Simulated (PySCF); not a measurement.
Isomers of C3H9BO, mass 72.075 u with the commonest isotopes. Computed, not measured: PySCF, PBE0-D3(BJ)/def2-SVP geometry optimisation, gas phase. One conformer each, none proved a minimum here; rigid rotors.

Question: Order these by out-of-plane moment Σ m c² = (Ia + Ib − Ic)/2, smallest first.
A. `[CH3:1][BH:2][O:3][CH2:4][CH3:5]` with C1–B2–O3–C4 178°, B2–O3–C4–C5 -112°
B. BMe2(OMe), `O(C)B(C)C`
C. B(OCMe2)H3 (`[H]B([H])([H])<-O=C(C)C`)

Answer: B (4.73 u·Å²), C (5.18 u·Å²), A (11.73 u·Å²).

Question: Order these by dipole moment, largest first.
A. B(OCMe2)H3 (`[H]B([H])([H])<-O=C(C)C`)
B. `[BH2:1][O:2][CH:3]([CH3:4])[CH3:5]` with H–B1–O2–C3 0° and 180°, B1–O2–C3–C4 -119°
C. BMe2(OMe) (`COB(C)C`)
D. `[CH3:1][BH:2][O:3][CH2:4][CH3:5]` with C1–B2–O3–C4 178°, B2–O3–C4–C5 -112°
E. `[BH2:1][CH2:2][CH2:3][O:4][CH3:5]` with H–B1–C2–C3 0° and 180°, B1–C2–C3–O4 179°, C2–C3–O4–C5 180°

Answer: A (6.42 D), B (1.94 D), C (1.45 D), D (1.16 D), E (0.91 D).

Question: Order these by rotational constant B, largest first.
A. `[CH3:1][BH:2][O:3][CH2:4][CH3:5]` with C1–B2–O3–C4 178°, B2–O3–C4–C5 -112°
B. BMe2(OMe) (`COB(C)C`)
C. B(OCMe2)H3 (`[H]B([H])([H])<-O=C(C)C`)
D. `[BH2:1][CH2:2][CH2:3][O:4][CH3:5]` with H–B1–C2–C3 0° and 180°, B1–C2–C3–O4 179°, C2–C3–O4–C5 180°

Answer: C (3853 MHz), B (3703 MHz), A (2242 MHz), D (2192 MHz).

| SMILES | point group | Ia (u·Å²) | Ib (u·Å²) | Ic (u·Å²) | κ | μa (D) | μb (D) | μc (D) |
| --- | --- | --- | --- | --- | --- | --- | --- | --- |
| CBOCC | C1 | 30.63 | 225.45 | 232.63 | -0.99 | 1.11 | 0.20 | 0.28 |
| [H]B([H])([H])<-O=C(C)C | Cs | 60.63 | 131.18 | 181.44 | -0.62 | 6.26 | 1.40 | 0.00 |
| COB(C)C | – | 69.40 | 136.48 | 196.42 | -0.52 | 1.01 | 1.04 | 0.02 |
| BOC(C)C | Cs | 66.14 | 129.08 | 172.03 | -0.58 | 1.80 | 0.00 | 0.71 |
| BCCOC | Cs | 22.88 | 230.58 | 244.03 | -0.99 | 0.61 | 0.67 | 0.00 |

Cost: 5 timed runs behind this (PBE0-D3(BJ)/def2-SVP geometry optimisation; inputs of 14 atoms) took 20 to 86 s of wall time each (median 33 s), on one thread of AMD EPYC or Arm Neoverse V2 (where recorded). Some hosts were shared with other jobs, which can slow a run.
